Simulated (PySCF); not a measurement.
Method: PBE-D3(BJ)/def2-TZVP // B3LYP-D3(BJ)/def2-SVP run with PySCF. All species are isolated molecules in the gas phase. Excitations are Tamm–Dancoff values on a coarser integration grid. The basis has no diffuse functions, so Rydberg states are missing or too high.

Reference species: [In(Cl)3(NH3)] (neutral, multiplicity 1).

```
Item                     Result
----------------------  -------
T1 excitation (TDA)     4.25 eV
HOMO–LUMO gap           4.39 eV
S1 oscillator strength    0.000
```

Changed species: [In(Cl)3(CH3CN)] (adduct with CH3CN; the reference has adduct with NH3).

**Question.** What does the change do to the T1 excitation (TDA), HOMO–LUMO gap and S1 oscillator strength?

**Answer.** the T1 excitation (TDA) falls by 0.03 eV, to 4.22 eV; the HOMO–LUMO gap is nearly the same; the S1 oscillator strength hardly moves.
